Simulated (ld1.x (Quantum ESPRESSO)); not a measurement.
Building the PAW potential for molybdenum (Mo) (PBE, scalar-relativistic).

The input file (ld1.x (Quantum ESPRESSO) 7.5):

```
&input
   title='Mo', zed=42., rel=1, dft='PBE', iswitch=3,
   config='[Kr] 4d5 5s0 5p0',
   nld=3, rlderiv=3.75, eminld=-3.0, emaxld=5.0, deld=0.02
 /
 &inputp
   pseudotype=3, lpaw=.true., tm=.true., lloc=-1, rcloc=1.85,
   nlcc=.false.,
   which_augfun='PSQ', rmatch_augfun_nc=.true.,
   file_pseudopw='Mo.UPF', file_wfcaegen='ae.wfc', file_wfcncgen='nc.wfc', file_beta='beta', file_chi='chi', file_wfcusgen='us.wfc'
 /
6
5S  1  0   0.00   0.00  1.70  2.30  0.0
5S  1  0   0.00   1.15  1.70  2.30  0.0
5P  2  1   0.00   0.00  2.60  3.45  0.0
5P  2  1   0.00   2.55  2.60  3.45  0.0
4D  3  2   5.00   0.00  1.85  2.15  0.0
4D  3  2   0.00   0.35  1.85  2.15  0.0
 &test
   configts(1)='4d5 5s0 5p0'
 /
```

Command:

```bash
ld1.x < Mo.in > Mo.out
```

Resulting log (shortened: banner, matrices, multipoles, cross overlaps and the repeated all-electron block are left out):

```
Program LD1 v.7.5
     --------------------------- All-electron run ----------------------------

     Mo
     scalar relativistic calculation

     atomic number is 42.00
     dft =PBE   lsd =0 sic =0 latt =0  beta=0.20 tr2=1.0E-14
     Exchange-correlation= PBE
                           (   1   4   3   4   0   0   0)
     mesh =1229 r(mesh) = 100.71859 a.u. xmin = -7.00 dx = 0.01250
     1 Ry =  13.60569312 eV, c = 137.03599908

     n l     nl                  e(Ry)          e(Ha)          e(eV)
     1 0     1S 1( 2.00)     -1457.4386      -728.7193    -19829.4622
     2 0     2S 1( 2.00)      -206.2591      -103.1296     -2806.2980
     2 1     2P 1( 6.00)      -184.4406       -92.2203     -2509.4421
     3 0     3S 1( 2.00)       -35.5165       -17.7583      -483.2266
     3 1     3P 1( 6.00)       -28.3659       -14.1829      -385.9374
     4 0     4S 1( 2.00)        -5.2268        -2.6134       -71.1139
     4 1     4P 1( 6.00)        -3.3287        -1.6643       -45.2888
     3 2     3D 1(10.00)       -16.7330        -8.3665      -227.6640
     4 2     4D 1( 5.00)        -0.7654        -0.3827       -10.4139
     5 0     5S 1( 0.00)        -0.7224        -0.3612        -9.8285
     5 1     5P 1( 0.00)        -0.4342        -0.2171        -5.9078

     final scf error:  7.6E-15 reached in  26 iterations

     Etot =   -8096.737397 Ry,   -4048.368698 Ha, -110161.724320 eV

     Ekin =    8348.452499 Ry,    4174.226250 Ha,  113586.482755 eV
     Encl =  -19493.232400 Ry,   -9746.616200 Ha, -265218.938004 eV
     Eh   =    3294.698294 Ry,    1647.349147 Ha,   44826.653923 eV
     Exc  =    -246.655791 Ry,    -123.327895 Ha,   -3355.922994 eV

     normalization and overlap integrals

     s(1S/1S) =  1.000000  <r> =   0.0352  <r2> =    0.0017  r(max) =   0.0229
     s(2S/2S) =  1.000000  <r> =   0.1537  <r2> =    0.0279  r(max) =   0.1303
     s(2P/2P) =  1.000000  <r> =   0.1339  <r2> =    0.0219  r(max) =   0.1041
     s(3S/3S) =  1.000000  <r> =   0.4289  <r2> =    0.2107  r(max) =   0.3819
     s(3P/3P) =  1.000000  <r> =   0.4306  <r2> =    0.2158  r(max) =   0.3771
     s(4S/4S) =  1.000000  <r> =   1.1086  <r2> =    1.3939  r(max) =   0.9874
     s(4P/4P) =  1.000000  <r> =   1.2388  <r2> =    1.7618  r(max) =   1.0777
     s(3D/3D) =  1.000000  <r> =   0.4153  <r2> =    0.2074  r(max) =   0.3246
     s(4D/4D) =  1.000000  <r> =   1.8922  <r2> =    4.3976  r(max) =   1.3838
     s(5S/5S) =  1.000000  <r> =   3.2673  <r2> =   12.1075  r(max) =   2.7866
     s(5P/5P) =  1.000000  <r> =   4.1847  <r2> =   19.9276  r(max) =   3.5336

     ------------------------ End of All-electron run ------------------------

     --------------------- Generating PAW atomic setup --------------------

      Generating local potential from pseudized AE potential:
      Matching radius rcloc =   1.8500

      Local pseudo, rcloc= 1.845 Estimated cut-off energy=     7.15 Ry

      Computing core charge for PAW:

       r > 1.42 : true rho core
       r < 1.42 : rho core = a sin(br)/r    a=   7.03  b=   1.79

      Integrated core pseudo-charge :   8.04
      Wfc-us  5S rcutus= 2.310  Estimated cut-off energy=    22.39 Ry
      Wfc-us  5S rcutus= 2.310  Estimated cut-off energy=     9.99 Ry
      Wfc-us  5P rcutus= 3.446  Estimated cut-off energy=     6.26 Ry
      Wfc-us  5P rcutus= 3.446  Estimated cut-off energy=    13.70 Ry
      Wfc-us  4D rcutus= 2.143  Estimated cut-off energy=    25.10 Ry
      Wfc-us  4D rcutus= 2.143  Estimated cut-off energy=    34.90 Ry

     Required augmentation: PSQ   radius:    3.450000

     Q pseudized with Bessel functions
     Expected ecutrho=     145.8695 due to l1=  2   l2=  2

     Estimated PAW energy = -255.713195 Ryd

     ------------------- End of pseudopotential generation -------------------

     Computing logarithmic derivative in   3.73818

       Warning: n=1, l=0 expected 0 nodes, found 1
       Setting wfc to zero for this iteration
       (This warning will only be printed once per wavefunction)

       Zero norm: self consistency problem; state:  2 (l=  0, j=0.0)
     Computing logarithmic derivative in   3.73818
     Computing the partial wave expansion
     R is outside the sphere for l=    0 j= 0.00
     R is outside the sphere for l=    0 j= 0.00
     R is outside the sphere for l=    1 j= 0.00
     R is outside the sphere for l=    1 j= 0.00
     R is outside the sphere for l=    2 j= 0.00
     R is outside the sphere for l=    2 j= 0.00

     ---------------------- Testing the pseudopotential ----------------------

     Mo
     scalar relativistic calculation

     atomic number is 42.00   valence charge is  6.00
     dft = SLA  PW   PBX  PBC   lsd =0 sic =0 latt =0  beta=0.20 tr2=1.0E-14
     mesh =1229 r(mesh) = 100.71859 xmin = -7.00 dx = 0.01250

     n l     nl             e AE (Ry)        e PS (Ry)    De AE-PS (Ry)
     3 2     4D   1( 5.00)       -0.76541       -0.76542        0.00002
     1 0     5S   1( 0.00)       -0.72238       -0.72238        0.00000
     2 1     5P   1( 0.00)       -0.43422       -0.43424        0.00003

     eps = 5.6E-15  iter =  4

     Etot =   -8096.737397 Ry,   -4048.368698 Ha, -110161.724320 eV
     Etotps =  -255.713216 Ry,    -127.856608 Ha,   -3479.155543 eV

     Ekin =      41.470552 Ry,      20.735276 Ha,     564.235604 eV
     Encl =     -62.618050 Ry,     -31.309025 Ha,    -851.961975 eV
     Ehrt =      12.089948 Ry,       6.044974 Ha,     164.492128 eV
     Ecxc =    -246.655666 Ry,    -123.327833 Ha,   -3355.921300 eV

     ---------------------- End of pseudopotential test ----------------------
```

The ghost test of this file was not conclusive. Its overlap operator is not positive definite in a basis up to 400 Ry (lowest eigenvalue s -0.07), so the file is unfit for use: the generalised eigenproblem breaks down once the basis is large enough, and its test numbers describe a broken file.

Generation and configuration tests took about 2.1 s on one core of a shared server CPU.

Transferability test of the new file with ld1.x, input:

```
&input
   title='Mo', zed=42., rel=1, dft='PBE', iswitch=2,
   config='[Kr] 4d5 5s0 5p0'
 /
 &test
   file_pseudo='Mo.UPF', nconf=8,
   configts(1)='4d5 5s0 5p0',
   configts(2)='4d5 5s1 5p0',
   configts(3)='4d4 5s0 5p0',
   configts(4)='4d3 5s0 5p0',
   configts(5)='4d5 5s0.5 5p0',
   configts(6)='4d6 5s0 5p0',
   configts(7)='4d2 5s0 5p0',
   configts(8)='4d4 5s1 5p0'
 /
```

```bash
ld1.x < Mo.test.in > Mo.test.out
```

Pseudopotential blocks of its output, shortened (energy terms left out; the distinct warnings before each block abridged to one line each):

```
     Warning: n=1, l=0 expected 0 nodes, found 1
     ---------------------- Testing the pseudopotential ----------------------

     n l     nl             e AE (Ry)        e PS (Ry)    De AE-PS (Ry)
     3 2     4D   1( 5.00)       -0.76541       -0.76542        0.00002
     1 0     5S   1( 0.00)       -0.72238       -0.72238        0.00000
     2 1     5P   1( 0.00)       -0.43422       -0.43424        0.00003

     eps = 5.6E-15  iter =  4

     Etot =   -8096.737397 Ry,   -4048.368698 Ha, -110161.724320 eV
     Etotps =  -255.713216 Ry,    -127.856608 Ha,   -3479.155543 eV

     ---------------------- End of pseudopotential test ----------------------

          BEWARE! Errors in PS-KS equations
     ---------------------- Testing the pseudopotential ----------------------

     n l     nl             e AE (Ry)        e PS (Ry)    De AE-PS (Ry)
     3 2     4D   1( 5.00)       -0.27582       -0.76542        0.48960  !
     1 0     5S   1( 1.00)       -0.30034       -0.30034        0.00000
     2 1     5P   1( 0.00)       -0.07669       -0.07093       -0.00575  !

     eps = 8.1E-15  iter = 26

     Etot =   -8097.243804 Ry,   -4048.621902 Ha, -110168.614337 eV
     Etotps =  -256.013552 Ry,    -128.006776 Ha,   -3483.241820 eV
     dEtot_ae =      -0.506407 Ry
     dEtot_ps =      -0.300336 Ry,   Delta E=      -0.206071 Ry

     ---------------------- End of pseudopotential test ----------------------

          ---------------------- Testing the pseudopotential ----------------------

     n l     nl             e AE (Ry)        e PS (Ry)    De AE-PS (Ry)
     3 2     4D   1( 4.00)       -1.53074       -1.54734        0.01660  !
     1 0     5S   1( 0.00)       -1.30116       -1.30116        0.00000
     2 1     5P   1( 0.00)       -0.93263       -0.95502        0.02239  !

     eps = 4.4E-15  iter = 12

     Etot =   -8095.600994 Ry,   -4047.800497 Ha, -110146.262764 eV
     Etotps =  -254.570501 Ry,    -127.285250 Ha,   -3463.608112 eV
     dEtot_ae =       1.136403 Ry
     dEtot_ps =       1.142715 Ry,   Delta E=      -0.006312 Ry

     ---------------------- End of pseudopotential test ----------------------

          ---------------------- Testing the pseudopotential ----------------------

     n l     nl             e AE (Ry)        e PS (Ry)    De AE-PS (Ry)
     3 2     4D   1( 3.00)       -2.41857       -2.47625        0.05768  !
     1 0     5S   1( 0.00)       -1.96231       -1.96231        0.00000
     2 1     5P   1( 0.00)       -1.51918       -1.69539        0.17621  !

     eps = 3.3E-15  iter = 15

     Etot =   -8093.635334 Ry,   -4046.817667 Ha, -110119.518600 eV
     Etotps =  -252.569636 Ry,    -126.284818 Ha,   -3436.384960 eV
     dEtot_ae =       3.102063 Ry
     dEtot_ps =       3.143580 Ry,   Delta E=      -0.041517 Ry

     ---------------------- End of pseudopotential test ----------------------

          BEWARE! Errors in PS-KS equations
     ---------------------- Testing the pseudopotential ----------------------

     n l     nl             e AE (Ry)        e PS (Ry)    De AE-PS (Ry)
     3 2     4D   1( 5.00)       -0.51001       -0.76542        0.25541  !
     1 0     5S   1( 0.50)       -0.50411       -0.50411        0.00000
     2 1     5P   1( 0.00)       -0.24675       -0.32078        0.07403  !

     eps = 5.5E-15  iter = 27

     Etot =   -8097.043394 Ry,   -4048.521697 Ha, -110165.887629 eV
     Etotps =  -255.965270 Ry,    -127.982635 Ha,   -3482.584915 eV
     dEtot_ae =      -0.305998 Ry
     dEtot_ps =      -0.252054 Ry,   Delta E=      -0.053943 Ry

     ---------------------- End of pseudopotential test ----------------------

          ---------------------- Testing the pseudopotential ----------------------

     n l     nl             e AE (Ry)        e PS (Ry)    De AE-PS (Ry)
     3 2     4D   1( 6.00)       -0.16965       -0.17022        0.00058
     1 0     5S   1( 0.00)       -0.25380       -0.25380        0.00000
     2 1     5P   1( 0.00)       -0.05553       -0.05796        0.00243

     eps = 6.2E-15  iter = 14

     Etot =   -8097.187759 Ry,   -4048.593879 Ha, -110167.851807 eV
     Etotps =  -256.163130 Ry,    -128.081565 Ha,   -3485.276939 eV
     dEtot_ae =      -0.450362 Ry
     dEtot_ps =      -0.449914 Ry,   Delta E=      -0.000448 Ry

     ---------------------- End of pseudopotential test ----------------------

          Warning: n=2, l=1 expected 0 nodes, found 1
     ---------------------- Testing the pseudopotential ----------------------

     n l     nl             e AE (Ry)        e PS (Ry)    De AE-PS (Ry)
     3 2     4D   1( 2.00)       -3.40343       -3.52230        0.11887  !
     1 0     5S   1( 0.00)       -2.69065       -2.69065        0.00000
     2 1     5P   1( 0.00)       -2.17762       -2.40501        0.22739  !

     eps = 9.3E-15  iter = 16

     Etot =   -8090.731820 Ry,   -4045.365910 Ha, -110080.014279 eV
     Etotps =  -249.579180 Ry,    -124.789590 Ha,   -3395.697738 eV
     dEtot_ae =       6.005577 Ry
     dEtot_ps =       6.134036 Ry,   Delta E=      -0.128458 Ry

     ---------------------- End of pseudopotential test ----------------------

          BEWARE! Errors in PS-KS equations
     ---------------------- Testing the pseudopotential ----------------------

     n l     nl             e AE (Ry)        e PS (Ry)    De AE-PS (Ry)
     3 2     4D   1( 4.00)       -0.93829       -1.54734        0.60905  !
     1 0     5S   1( 1.00)       -0.80656       -0.80656        0.00000
     2 1     5P   1( 0.00)       -0.49297       -0.64086        0.14789  !

     eps = 7.4E-15  iter = 26

     Etot =   -8096.651146 Ry,   -4048.325573 Ha, -110160.550817 eV
     Etotps =  -255.377063 Ry,    -127.688531 Ha,   -3474.581950 eV
     dEtot_ae =       0.086251 Ry
     dEtot_ps =       0.336153 Ry,   Delta E=      -0.249902 Ry

     ---------------------- End of pseudopotential test ----------------------
```
